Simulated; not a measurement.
A set of 12 reactions (group exchange), with CCSD(T)/CBS values in kJ/mol:

```json
{"reaction": "`[SiH3][PH][GaH][SiH3]` + `O[SiH3]` → `O[SiH2][GaH][SiH3]` + `[SiH3]P`", "ΔE": "62.4"}
{"reaction": "`[SiH3][SiH]([SiH3])[SiH3]` + BH₃ → `B[SiH]([SiH3])[SiH3]` + SiH₄", "ΔE": "15.6"}
{"reaction": "`CC(F)CBr` + `[OH][AlH2]` → `[OH][AlH][CH2]Br` + `CCF`", "ΔE": "-33.5"}
{"reaction": "`C=C[SiH2]N[SiH2]O` + `NCF` → `NC(F)[SiH2]O` + `C=C[SiH2]N`", "ΔE": "106.7"}
{"reaction": "`C[CH2][Al]([SH])[SH]` + CH₄ → `C[CH2][Al]([CH3])[SH]` + H₂S", "ΔE": "121.5"}
{"reaction": "`O[Si](O)(F)S` + `C=C` → `C=C[Si](O)(O)S` + H–F", "ΔE": "142.3"}
{"reaction": "`C[C@H]1C[C@@H]1Cl` + SiH₄ → `[SiH3][C@H]1C[C@@H]1Cl` + CH₄", "ΔE": "-40.3"}
{"reaction": "`C=C[SiH2]N[SiH2]O` + CH₄ → `C[SiH2]N[SiH2]O` + `C=C`", "ΔE": "10.0"}
{"reaction": "`N[AsH][GaH2]` + `BBC` → `CB[BH][GaH2]` + `N[AsH2]`", "ΔE": "37.8"}
{"reaction": "`C[SiH2]S[SiH2]Cl` + `[GaH3]` → `C[SiH2]S[SiH2][GaH2]` + HCl", "ΔE": "73.3"}
{"reaction": "`[CH3][GeH]([F])[InH2]` + `CCO` → `C[CH](O)[InH2]` + `[CH3][GeH2][F]`", "ΔE": "81.7"}
{"reaction": "`CCCCCSC` + CH₄ → `CCCCSC` + `CC`", "ΔE": "7.4"}
```

Isolated molecules relaxed with PBE0-D4/def2-TZVP; ΔE leaves out vibrations. CCSD(T)/CBS is the MP2 limit (def2-TZVPP, def2-QZVPP) plus CCSD(T) − MP2 in def2-TZVPP, frozen cores. This one scheme is used for every species. DFT in def2-TZVPP. B3LYP here is the variant with VWN-RPA as its local correlation; programs differ in this. Elements past krypton have def2 core potentials. For As, Br, Ga, Ge, In outer-core shells are correlated without core-valence functions, which leaves a few kJ/mol of doubt a bond. Scalar relativity is left out up to krypton. One conformer a species, not always the lowest. Close contacts that the SMILES don't draw, and that count in the energies: Br···Al 2.72 Å in `[OH][AlH][CH2]Br`.

Question: Give the mean, mean absolute and largest difference (level minus CCSD(T)/CBS, kJ/mol) for: PBE-D4, r2SCAN-D4, B3LYP-D4, ωB97X-V, ωB97M-V, PBE, r2SCAN, PBE0, MP2/def2-TZVPP, SCS-MP2/def2-TZVPP, HF/def2-QZVPP, MP2/def2-QZVPP, HF/CBS(def2), CCSD/CBS(def2). (An estimate is asked.)

Answer: Computed: 
```tsv
level	mean	mean absolute	largest
PBE-D4	-4.0	5.8	-11.1
r2SCAN-D4	-0.3	3.6	6.1
B3LYP-D4	0.3	2.6	7.6
ωB97X-V	0.7	3.3	9.1
ωB97M-V	0.2	2.8	10.0
PBE	-4.3	6.1	-14.5
r2SCAN	-0.5	4.2	8.3
PBE0	-1.6	4.3	10.3
MP2/def2-TZVPP	2.4	3.7	9.3
SCS-MP2/def2-TZVPP	2.7	3.4	11.6
HF/def2-QZVPP	7.9	11.0	39.0
MP2/def2-QZVPP	2.5	3.8	9.9
HF/CBS(def2)	7.9	11.1	39.2
CCSD/CBS(def2)	0.7	1.8	4.9
```

The largest T1 diagnostic in the set is 0.015, for `B[SiH]([SiH3])[SiH3]` (customary mark 0.02).

CCSD(T)/CBS is a level of theory with its own doubt, and the functionals carry their triple-zeta basis error, so these figures describe this set and don't rank the functionals.

Wall-clock times of runs on species here (2 to 21 atoms): PBE-D4/def2-TZVPP single point (42 runs), 0.2 to 14 s each on 2 to 4 threads, plus one NVIDIA H100 GPU for 5 of the runs; B97M-V/def2-TZVPP single point (37 runs), 0.45 to 21 s each on 2 to 4 threads, plus one NVIDIA H100 GPU for 4 of the runs; CCSD(T)/def2-QZVPP single point (11 runs), 0.75 s to 4.8 min each on 2 threads, plus one NVIDIA H100 GPU for 2 of the runs; PBE0-D4/def2-TZVP vibrational analysis (35 runs), 1.2 s to 5.3 min each on 2 to 4 threads, plus one NVIDIA H100 GPU for 2 of the runs. They ran on various AMD EPYC, Arm Neoverse and Intel Xeon processors (where recorded). Some hosts and some GPUs were shared with other jobs. The program was a development build.
